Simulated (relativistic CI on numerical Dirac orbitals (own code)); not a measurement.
Pa77+: sensitivity of the levels to the model

Base calculation: Dirac-Coulomb-Breit CI, KLI orbitals optimised for each configuration, model QED, unscaled Slater integrals.

CI space (outside the closed core [Ne]): 3s²3p², 3s²3p3d, 3s3p³, 3s²3d², 3p⁴, 3s3p²3d, 3p²3d², 3s3p3d², 3p³3d, 3s²3d4s, 3s²3d4p, 3s²3p4s, 3s3p3d4s, 3p³4s, 3s²3p4p, 3s3p3d4p, 3p³4p, 3s²3p4d, 3s²3p4f, 3p²3d4s, 3s3p²4s, 3p²3d4p, 3s3p²4p, 3s3p²4d, 3s3p²4f, 3s²4s², 3s²3p5s, 3s²4s4p, 3s²3p5p, 3s²3p5d, 3s²3p5f, 3s²4p², 3s²3p5g, 3s3p4s², 3s3p4s4p, 3s3p²5s. Levels of other configurations are missing.

Variants: (1) QED terms removed; (2) only the first 3 configurations. Shifts of the energy above 3s²3p² ³P0, in eV, for the lowest level and the first level of each name with at least 55 % of one term (blank where a level changes its place among those of its configuration and J or its character, or is not in the variant):

| Level | Base | Δ(1) | Δ(2) |
| --- | --- | --- | --- |
| 3s²3p² ³P0 | 0.00 | 0.00 | 0.00 |
| 3s²3p² ³P1 | 974.68 | -0.38 | +0.23 |
| 3s²3p² ¹D2 | 986.14 | -0.37 | +0.81 |
| 3s²3p3d ³F°2 | 1260.26 | +2.07 | -1.38 |
| 3s²3p² ³P2 | 1971.13 | -0.65 | +3.67 |
| 3s²3p² ¹S0 | 1997.75 | -0.64 | +5.35 |
| 3s3p³ ³D°3 | 2200.41 | +8.59 | -0.81 |
| 3s3p³ ³P°0 | 2212.10 | +7.48 | +0.85 |
| 3s²3p3d ³P°0 | 2297.72 | +3.18 | +1.07 |
| 3s3p²3d ⁵D0 | 2450.70 | +11.46 |  |
| 3s²3p3d ³F°4 | 2463.97 | +1.18 | +0.89 |
| 3s²3p3d ³D°3 | 2504.41 | +1.30 | +2.39 |
| 3s²3p3d ¹P°1 | 2519.28 | +1.28 | +1.64 |
| 3s3p²3d ³G5 | 2691.72 | +10.84 |  |

At this charge energies of transitions that change n are usually good to better than 1 %, and those within a shell (Δn = 0) to a few per cent.

Ionisation energy from the two ground configurations alone: base 11095.9 eV. The NIST ASD value (theoretical) is 11100 eV.

LS names give the leading component of a level, which can be under half, so a name can repeat, a term be missing and a line seem to break the LS rules.

Time and hardware: 3 timed runs behind this needed 0.17 to 6.1 s of wall time each, on one thread (processor not recorded).
